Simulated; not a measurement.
# Molecular dynamics of H6O3SSn

Input file:

```yaml
crystal:
  periodic: [false, false, false]
  atoms:
    - { symbol: Sn, position_ang: [-0.217698, -0.194283, -0.141004] }
    - { symbol: S, position_ang: [1.485934, 0.513518, 1.904953] }
    - { symbol: O, position_ang: [-0.464541, -1.900627, -1.205447] }
    - { symbol: O, position_ang: [-1.85256, -0.465094, 1.015368] }
    - { symbol: O, position_ang: [-0.509005, 1.625284, -0.961266] }
    - { symbol: H, position_ang: [1.970754, 0.16938, 0.364191] }
    - { symbol: H, position_ang: [1.736774, -0.125732, -0.653555] }
    - { symbol: H, position_ang: [1.255379, 1.802547, 1.515257] }
    - { symbol: H, position_ang: [0.27145, -1.986256, -1.847215] }
    - { symbol: H, position_ang: [-2.246985, -1.32333, 0.747322] }
    - { symbol: H, position_ang: [-1.4296, 1.884593, -0.738503] }
basis:
  gaussian: { orbitals: def2-SVP }
hamiltonian:
  xc: blyp
  dispersion: d4
md:
  timestep: 0.5
  n_steps: 200
  ensemble: nve
  temperature: 100.0
  initial_velocities: maxwell_boltzmann
  seed: 3930
```

Launched with:

```bash
$ dft run input.yaml --threads 2 --pin off --max-ram 3072MiB --backend cpu --events-out ev --progress --plain --runs-dir out
```

It starts at the highest image of a converged band. Of that band: Neighbouring images differ by up to 1.5 eV, so the band resolves the path poorly. A vibrational analysis at the climbing image gives one clearly imaginary mode, 1270i cm⁻¹: a first-order saddle point.

Output, in part (step lines, the closing report, with atoms numbered from 0):

```
md step     0: t =     0.00 fs  T =   100.0 K  F+E_penalty+E_count = -22894.34491765 eV  E_kin = 0.116334 eV  conserved = -22894.22858365 eV  (31 SCF iters)
[... lines left out ...]
Total energy: -22895.14863567 eV, -841.3811934719 hartree
Atom 0 at    -0.205796    -0.265889    -0.434089 Å, force     0.612625    -0.411814     0.473994 eV/Å
Atom 1 at     1.642439     0.768315     2.661764 Å, force     0.529201     0.636917    -1.158777 eV/Å
Atom 2 at    -1.099492    -1.950599    -1.134236 Å, force    -0.052930     0.087446    -0.137695 eV/Å
Atom 3 at    -1.320841    -0.353153     1.247556 Å, force    -0.061437    -0.604083     0.099726 eV/Å
Atom 4 at    -0.809499     1.605839    -0.767723 Å, force    -0.164471     0.390355    -0.457386 eV/Å
Atom 5 at     2.592354     0.327584     1.739578 Å, force    -0.390391     0.138745     0.559291 eV/Å
Atom 6 at     1.591053    -0.259357    -0.757448 Å, force    -0.903867    -0.043939     0.166165 eV/Å
Atom 7 at     1.550143     1.973583     1.941091 Å, force    -0.053527    -0.751189     0.553220 eV/Å
Atom 8 at    -0.748378    -2.363021    -1.948559 Å, force     0.129649     0.147728    -0.034406 eV/Å
Atom 9 at    -1.712418    -1.262541     1.291835 Å, force     0.191040     0.388345    -0.019039 eV/Å
Atom 10 at    -1.686380     1.658965    -0.321293 Å, force     0.164108     0.021490    -0.045093 eV/Å
Dipole moment:     0.351621    -0.257120    -0.298711 e Å
```

The steps, from the saved trajectory:

```
time (fs)  T (K)  potential energy less start (eV)  conserved less start (meV/atom)
      0.0    100                             0.000                             0.00
      3.0     64                             0.043                             0.03
      6.0     35                             0.076                             0.04
      9.0     41                             0.069                             0.02
     12.0     65                             0.041                             0.03
     15.0     74                             0.031                             0.04
     18.0    127                            -0.031                             0.04
     21.0    263                            -0.190                            -0.03
     24.0    228                            -0.148                             0.09
     27.0    370                            -0.316                            -0.15
     30.0    250                            -0.173                             0.08
     33.0    383                            -0.329                            -0.02
     36.0    444                            -0.401                            -0.09
     39.0    382                            -0.328                             0.01
     42.0    431                            -0.385                            -0.01
     45.0    432                            -0.386                             0.03
     48.0    544                            -0.517                            -0.10
     51.0    445                            -0.400                             0.13
     54.0    656                            -0.649                            -0.13
     57.0    535                            -0.505                             0.07
     60.0    639                            -0.627                            -0.02
     63.0    671                            -0.664                             0.01
     66.0    765                            -0.775                            -0.12
     69.0    677                            -0.670                             0.05
     72.0    750                            -0.756                             0.01
     75.0    841                            -0.864                            -0.12
     78.0    727                            -0.729                             0.05
     81.0    813                            -0.830                            -0.04
     84.0    756                            -0.762                             0.03
     87.0    802                            -0.817                            -0.07
     90.0    723                            -0.724                             0.09
     93.0    840                            -0.863                            -0.12
     96.0    685                            -0.681                             0.04
     99.0    724                            -0.725                             0.02
```

The run went to its last step. The conserved energy stayed within 0.15 meV per atom of its start (net change -0.07 meV per atom), so the integration is sound. The system heated up, since it started high on the potential surface and ran downhill. A run of 0.1 ps of so small a system gives no equilibrium averages. The orbitals stay closed-shell, which can raise the energy where a bond breaks towards radicals; this wasn't checked here.

The step under study would form Sn1–H7, S2–H6 and break Sn1–S2, H6–H7. These pairs go: Sn1–H7 2.02 → 1.83 Å, S2–H6 1.65 → 1.40 Å, Sn1–S2 2.75 → 3.75 Å, H6–H7 1.09 → 2.75 Å. In the last frame they stand as after the step (other bonds may differ from the relaxed reactants and products). It ends as H2S + H4O3Sn. Pairs count as bonded within 1.25 times the sum of covalent radii (0.12 Å more for H–H).

Last frame:

```xyz
11
Properties=species:S:1:pos:R:3
Sn -0.206 -0.266 -0.434
S 1.642 0.768 2.662
O -1.099 -1.951 -1.134
O -1.321 -0.353 1.248
O -0.809 1.606 -0.768
H 2.592 0.328 1.740
H 1.591 -0.259 -0.757
H 1.550 1.974 1.941
H -0.748 -2.363 -1.949
H -1.712 -1.262 1.292
H -1.686 1.659 -0.321
```

Run time: 3.3 min on 2 threads of AMD EPYC 9R45 96-Core Processor (Zen 5), with other jobs on the host, peak memory 0.19 GiB.
